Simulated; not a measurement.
Results of a calculation; reference values are marked as such.
Ds, configuration [Rn] 5f14 6d9 7s0.75 7d0.25 (fractional occupations, a model configuration).

Code: a radial shooting solver on a logarithmic mesh with Libxc functionals. Model: Dirac Kohn-Sham, LDA (Slater exchange, Perdew-Wang correlation), spin-unpolarised, spherical densities, finite nucleus; open shells fill j = l - 1/2 first; Fermi nuclear charge, rms radius 6.05 fm (estimated from 0.836 A^(1/3) + 0.57 fm).

Energy parts (Ry):
total: -90080.4813
kinetic: 125929.0351
electron-nucleus: -247063.7364
Hartree: 32365.7252
exchange-correlation: -1311.5050

Orbitals (lengths in bohr, moments of r in powers of bohr; r(max) is where P^2 peaks):
| orbital | occ. | eigenvalue (Ry) | <1/r> | <r^2> | r(max) |
|---|---|---|---|---|---|
| 1s1/2 | 2 | -13381.46 | 177.4 | 0.0001505 | 0.005550 |
| 2s1/2 | 2 | -2694.178 | 47.21 | 0.002144 | 0.03591 |
| 2p1/2 | 2 | -2624.565 | 47.78 | 0.001389 | 0.02369 |
| 2p3/2 | 4 | -1906.214 | 28.13 | 0.002538 | 0.03534 |
| 3s1/2 | 2 | -717.5587 | 16.62 | 0.01413 | 0.1031 |
| 3p1/2 | 2 | -683.2396 | 16.67 | 0.01235 | 0.09386 |
| 3p3/2 | 4 | -510.3512 | 11.43 | 0.01832 | 0.1165 |
| 3d3/2 | 4 | -455.8929 | 11.34 | 0.01343 | 0.08816 |
| 3d5/2 | 6 | -425.6300 | 10.53 | 0.01495 | 0.09375 |
| 4s1/2 | 2 | -202.2525 | 7.084 | 0.06364 | 0.2283 |
| 4p1/2 | 2 | -185.4996 | 7.012 | 0.06179 | 0.2225 |
| 4p3/2 | 4 | -136.6135 | 5.226 | 0.08611 | 0.2642 |
| 4d3/2 | 4 | -110.3100 | 5.060 | 0.08199 | 0.2502 |
| 4d5/2 | 6 | -102.2553 | 4.771 | 0.08897 | 0.2610 |
| 4f5/2 | 6 | -67.66074 | 4.556 | 0.07674 | 0.2137 |
| 4f7/2 | 8 | -65.30911 | 4.448 | 0.07982 | 0.2183 |
| 5s1/2 | 2 | -51.14363 | 3.271 | 0.2478 | 0.4559 |
| 5p1/2 | 2 | -43.71885 | 3.169 | 0.2578 | 0.4604 |
| 5p3/2 | 4 | -29.88199 | 2.473 | 0.3573 | 0.5397 |
| 5d3/2 | 4 | -19.02093 | 2.267 | 0.4077 | 0.5597 |
| 5d5/2 | 6 | -17.04232 | 2.147 | 0.4441 | 0.5826 |
| 5f5/2 | 6 | -4.37857 | 1.751 | 0.6493 | 0.6351 |
| 5f7/2 | 8 | -3.98395 | 1.704 | 0.6832 | 0.6482 |
| 6s1/2 | 2 | -8.74606 | 1.428 | 1.067 | 0.9141 |
| 6p1/2 | 2 | -6.16207 | 1.313 | 1.238 | 0.9637 |
| 6p3/2 | 4 | -3.46658 | 1.010 | 1.895 | 1.164 |
| 6d3/2 | 4 | -0.67156 | 0.7150 | 3.926 | 1.443 |
| 6d5/2 | 5 | -0.49171 | 0.6502 | 4.788 | 1.543 |
| 6f5/2 | 0 | -0.00894 | 0.03768 | 884.2 | 26.60 |
| 6f7/2 | 0 | -0.00894 | 0.03768 | 884.2 | 26.60 |
| 7s1/2 | 0.75 | -0.71900 | 0.4878 | 7.767 | 2.221 |
| 7p1/2 | 0 | -0.28137 | 0.3711 | 13.52 | 2.734 |
| 7p3/2 | 0 | -0.12713 | 0.2630 | 27.02 | 3.721 |
| 7d3/2 | 0.25 | -0.02050 | 0.04714 | 601.2 | 22.18 |
| 7d5/2 | 0 | -0.02047 | 0.04700 | 603.1 | 22.21 |

The highest occupied level is 7d3/2 at -0.279 eV. The configuration is held as typed, so some empty levels lie below it. Summed over all electrons, <r^2> = 226.9 bohr^2, which gives a Langevin (diamagnetic) susceptibility term of -180 x 10^-6 cm^3/mol. The density falls to 0.001 e/bohr^3 at r = 4.36 bohr.

Run time: the run behind this needed 0.22 s (wall time) on one thread (processor not recorded).
